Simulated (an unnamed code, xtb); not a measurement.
One start, two levels: CH7ClSi2 (intended: SMILES C[Si@H]([SiH3])Cl), flat 2D drawing with 0.05 A of noise.

```xyz
11

C      0.3120     1.0758    -1.0691
Si    -1.0278     0.1655     0.2999
Si     0.5369    -1.0704     0.9219
Cl    -2.4254     1.4207    -0.3738
H      1.2676     0.3130    -0.9111
H     -0.4727     1.6815    -1.4170
H      1.0472     1.4279    -1.8738
H     -1.8685    -0.4940     1.2820
H      1.5753    -0.7013    -0.0491
H     -0.4581    -1.7262     1.9067
H      1.5134    -2.0925     1.2831
```
Charge 0, spin multiplicity 1.

With GFN2-xTB as run in xtb the first stationary point (minimum) lies 766.7 kJ/mol below the start; the intended bonds are there, as the stereoisomer C[Si@@H]([SiH3])Cl; point group C1.

### Question
What does PBE0/def2-TZVP, restricted (unnamed code) give from the same start?

### Answer
The same connectivity: the first stationary point (minimum) lies 966.6 kJ/mol below the start; the intended bonds are there; point group C1.
Distances (Å): C1–Si2 1.865, C1–H5 1.092, C1–H6 1.092, C1–H7 1.094, Si2–Si3 2.343, Si2–Cl4 2.073, Si2–H8 1.487, Si3–H9 1.490, Si3–H10 1.486, Si3–H11 1.488; angles (°): Si2–C1–H5 111.0, Si2–C1–H6 110.4, Si2–C1–H7 110.0, H5–C1–H6 108.5, H5–C1–H7 108.4, H6–C1–H7 108.4, C1–Si2–Si3 113.3, C1–Si2–Cl4 108.9, C1–Si2–H8 110.1, Si3–Si2–Cl4 107.5, Si3–Si2–H8 110.4, Cl4–Si2–H8 106.4, Si2–Si3–H9 109.9, Si2–Si3–H10 110.3 (the first ones only).  Bonds are judged by distance (1.2 times the sum of covalent radii, 1.32 for bridging hydrogen, 1.5 where pieces are held stiffly; atoms across a flat four-ring of two O, N, S or halogen bridges, and doubly bridged s-block atoms, are not joined).
